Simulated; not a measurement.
Isoelectronic series with 84 electrons, each ion in its NIST ground configuration. Method: scalar-relativistic Kohn-Sham, SCAN, spin-unpolarised, spherical densities, finite nucleus; meta-GGA in the generalised Kohn-Sham scheme; Fermi nuclear charge, rms radius of each element as measured or else 0.836 A^(1/3) + 0.57 fm; computed with a radial shooting solver on a logarithmic mesh with Libxc functionals. Total energies (hartree) and orbital eigenvalues (hartree):

ion,configuration,E (hartree),6s,5d,5p,5s
Po,[Hg] 6p4,-22188.8490,-0.63695,-1.24744,-3.98944,-6.42629
At+,[Hg] 6p4,-22863.0600,-1.04174,-1.81613,-4.71776,-7.30079
Rn2+,[Hg] 6p4,-23549.8125,-1.50839,-2.46232,-5.52711,-8.26342
Fr3+,[Hg] 6p4,-24249.9856,-2.02764,-3.17435,-6.40572,-9.30340
Ra4+,[Hg] 6p4,-24963.3145,-2.59479,-3.94617,-7.34751,-10.41456
Ac5+,[Hg] 6p4,-25690.2568,-3.20715,-4.77395,-8.34861,-11.59367
Th6+,[Hg] 6p4,-26430.1603,-3.86276,-5.65513,-9.40650,-12.83774
Pa7+,[Hg] 6p4,-27184.4808,-4.56066,-6.58772,-10.51920,-14.14651
U8+,[Hg] 6p4,-27951.6793,-5.29960,-7.57036,-11.68545,-15.51727
Np9+,[Hg] 5f1 6p3,-28733.7753,-5.98193,-8.45876,-12.74448,-16.78214
Pu10+,[Hg] 5f2 6p2,-29529.0649,-6.72825,-9.37332,-13.83335,-18.08348
Am11+,[Hg] 5f2 6p2,-30339.8937,-7.57298,-10.47771,-15.13056,-19.61442
Cm12+,[Hg] 5f2 6p2,-31166.0489,-8.45860,-11.63012,-16.47991,-21.20986
Bk13+,[Hg] 5f2 6p2,-32006.6135,-9.38452,-12.82980,-17.88075,-22.86831
Cf14+,[Hg] 5f3 6p1,-32862.4845,-10.23639,-13.88753,-19.12528,-24.36571
Es15+,[Hg] 5f4,-33734.2530,-11.09478,-14.97572,-20.40365,-25.90730
Fm16+,[Hg] 5f4,-34621.1421,-12.12863,-16.29639,-21.93756,-27.73549
Md17+,[Hg] 5f4,-35524.2227,-13.20330,-17.66295,-23.52210,-29.62945
No18+,[Hg] 5f4,-36443.5451,-14.31885,-19.07500,-25.15699,-31.58934
Lr19+,[Hg] 5f4,-37378.9013,-15.47530,-20.53222,-26.84203,-33.61502

Time and hardware: 20 timed runs behind this needed 0.14 to 0.17 s of wall time each (median 0.15 s), on one thread (processor not recorded).
